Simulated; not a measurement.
Values are calculated unless marked as measured or tabulated.
All-electron atom: Rn in [Hg] 6p5 7p1 (not the ground configuration).

Code: a radial shooting solver on a logarithmic mesh with Libxc functionals. Model: Dirac Kohn-Sham, PBE, spin-unpolarised, spherical densities, point nucleus; open shells fill j = l - 1/2 first.

Energy parts (eV):
total: -642761.35
kinetic: 763044.36
electron-nucleus: -1638603.43
Hartree: 244340.61
exchange-correlation: -11542.89

Orbitals (lengths in bohr, moments of r in powers of bohr; r(90%) holds 90 % of the orbital's charge):
\begin{tabular}{lrrrr}
orbital & occ. & eigenvalue (eV) & r(90%) & small-component weight \\ \hline
1s1/2 & 2 & -98460.62 & 0.0277 & 1.09e-01 \\
2s1/2 & 2 & -17915.14 & 0.0984 & 2.54e-02 \\
2p1/2 & 2 & -17231.93 & 0.0857 & 2.55e-02 \\
2p3/2 & 4 & -14480.21 & 0.0982 & 2.21e-02 \\
3s1/2 & 2 & -4396.598 & 0.240 & 8.62e-03 \\
3p1/2 & 2 & -4087.788 & 0.231 & 8.56e-03 \\
3p3/2 & 4 & -3465.383 & 0.255 & 7.57e-03 \\
3d3/2 & 4 & -2966.235 & 0.229 & 7.46e-03 \\
3d5/2 & 6 & -2835.994 & 0.236 & 7.20e-03 \\
4s1/2 & 2 & -1051.844 & 0.511 & 3.03e-03 \\
4p1/2 & 2 & -915.9221 & 0.517 & 2.93e-03 \\
4p3/2 & 4 & -759.4808 & 0.567 & 2.55e-03 \\
4d3/2 & 4 & -540.1591 & 0.583 & 2.34e-03 \\
4d5/2 & 6 & -511.0283 & 0.599 & 2.25e-03 \\
4f5/2 & 6 & -224.7731 & 0.635 & 1.90e-03 \\
4f7/2 & 8 & -217.7332 & 0.644 & 1.86e-03 \\
5s1/2 & 2 & -205.9158 & 1.09 & 8.83e-04 \\
5p1/2 & 2 & -156.7404 & 1.16 & 7.93e-04 \\
5p3/2 & 4 & -124.0528 & 1.28 & 6.69e-04 \\
5d3/2 & 4 & -53.7492 & 1.56 & 4.82e-04 \\
5d5/2 & 6 & -49.3271 & 1.62 & 4.54e-04 \\
6s1/2 & 2 & -26.5011 & 2.65 & 1.73e-04 \\
6p1/2 & 2 & -14.7806 & 3.16 & 1.23e-04 \\
6p3/2 & 3 & -10.8719 & 3.62 & 9.46e-05 \\
7p1/2 & 1 & -1.2967 & 11.4 & 7.74e-06 \\
7p3/2 & 0 & -1.0957 & 12.3 & 6.46e-06 \\
\end{tabular}

The highest occupied level is 7p1/2 at -1.297 eV. The density falls to 0.001 e/bohr^3 at r = 4.49 bohr.

Run time: the calculation behind this needed 0.28 s on one thread (processor not recorded).
